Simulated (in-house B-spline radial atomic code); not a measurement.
Successive ionisation energies of bohrium; each step leads to the configuration of the next row (after the last: bare). Dirac energy differences include first-order Breit, QED and recoil terms. NIST's values go from ground level to ground level; the uncertainty of those that are theory runs from under 0.1 % in few-electron ions to several per cent in heavy many-electron ones. Computed with an all-electron radial atomic-structure program (B-spline basis): Dirac-Hartree-Fock, jj configuration that fills j = l - 1/2 first, finite nuclei.

For ions that NIST doesn't list, the configuration is carried over from the isoelectronic series.

A number in brackets counts the electrons of a j subshell.

```csv
ion,configuration,ionisation energy (eV),tabulated value (eV),tabulated kind,computed minus tabulated (eV),highest orbital,largest mean radius (bohr)
Bh101+,[He] 2s2 2p1/2(2),46098.4,46100,tabulated theory,-2,2p1/2,0.042907
Bh102+,[He] 2s2 2p1/2(1),?,?,tabulated theory,?,?,?
Bh103+,[He] 2s2,47803.8,47800,tabulated theory,4,2s1/2,0.042554
Bh104+,[He] 2s1,?,-,-,-,?,?
Bh105+,1s2,187261.9,187260,tabulated theory,2,1s1/2,0.01064
Bh106+,1s1,190317.9,190329,tabulated theory,-11,1s1/2,0.010584
```

**Question.** Fill in the row of Bh102+.

**Answer.** ionisation energy (eV): 46880.7; tabulated value (eV): 46900; computed minus tabulated (eV): -19; highest orbital: 2p1/2; largest mean radius (bohr): 0.04273.

**Question.** Fill in the row of Bh104+.

**Answer.** ionisation energy (eV): 48405.4; highest orbital: 2s1/2; largest mean radius (bohr): 0.042402.

**Question.** Where is the largest jump?

**Answer.** From Bh104+ to Bh105+, by a factor of 3.87 (48405 to 187260 eV); the highest orbital goes from 2s1/2 to 1s1/2.

Timing: 6 timed runs behind this took 0.08 to 0.21 s of wall time each (median 0.12 s), on one thread (processor not recorded).
